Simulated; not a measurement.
Harmonic frequencies (cm⁻¹) at PBE0-D4/def2-TZVP from the program: 96, 190, 196, 403, 517, 538, 569, 1130, 1175, 1197, 1476, 1486, 1498, 1841, 1885, 2966, 3025, 3043.

Which molecule is it?
A. `C[NH][InH][F]`
B. `[CH3][In]([F])[SeH]`
C. `C[O][InH2]`
D. `[CH3][In]([Br])[Br]`

C.

Wall times of runs on species here: PBE0-D4/def2-TZVP vibrational analysis (4 runs), 48 s to 1.9 min each. They ran on 4 threads of AMD EPYC 9R45 or Arm Neoverse V2 (where recorded). Some shared hosts; development build.
